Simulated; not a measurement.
One start relaxed at several levels (unnamed code in def2-TZVP with def2 ECPs; no orbitals frozen; the program runs unrestricted): TaH3, multiplicity 3.

```xyz
4

Ta     0.0004    -0.0242    -0.0009
H      1.9961    -0.0348    -0.0190
H     -0.9493     1.7721    -0.0067
H     -1.0471    -1.7131     0.0266
```
Charge 0, spin multiplicity 3.

CCSD(T) started from a stationary point reached with PBE0/def2-TZVP with def2 ECPs. The start has about Cs symmetry, which a relaxation tends to keep; saddle points are then followed down their imaginary modes, and whether a run stops on one can hang on numerical noise. Bonds are judged by distance (1.2 times the sum of covalent radii, 1.32 for bridging hydrogen, 1.5 where pieces are held stiffly; atoms across a flat four-ring of two O, N, S or halogen bridges, and doubly bridged s-block atoms, are not joined).

The multiplicity alone is fixed; the levels may sit in different spatial states.

```
level               first stationary point  lowering from it (kcal/mol)              final structure  point group  Ta–H bonds (Å)  lowest mode (cm⁻¹)  rough cost (core-s, shared machine)
------------  ----------------------------  ---------------------------  ---------------------------  -----------  --------------  ------------------  -----------------------------------
PBE           first-order saddle, 93i cm⁻¹                          0.0  same bonds, shallow pyramid           Cs  1.782 to 1.799                 135                                   80
r2SCAN                             minimum                          0.0  same bonds, trigonal planar          C2v  1.779 to 1.801                 142                                  100
B3LYP (VWN5)                       minimum                          0.0  same bonds, trigonal planar          C2v  1.785 to 1.805                 120                                   40
PBE0                               minimum                          0.0  same bonds, trigonal planar          C2v  1.778 to 1.799                  96                                   50
CCSD(T)                            minimum                          0.0  same bonds, trigonal planar          C2v             [?]                 [?]      1000 (from a pre-relaxed start)
```

Problem. Estimate the withheld CCSD(T) entries.

Solution. 
- CCSD(T), Ta–H bonds (Å): 1.790 to 1.808
- CCSD(T), lowest mode (cm⁻¹): 211

No other multiplicity that converged ends lower. Spin–orbit coupling is left out, which matters for heavy atoms.
PBE, r2SCAN, B3LYP (VWN5), PBE0: At the end point <S²> = 2.01.
CCSD(T): At the end point <S²> of the reference = 2.02.
CCSD(T): Frozen orbitals beyond the core potentials: 0.
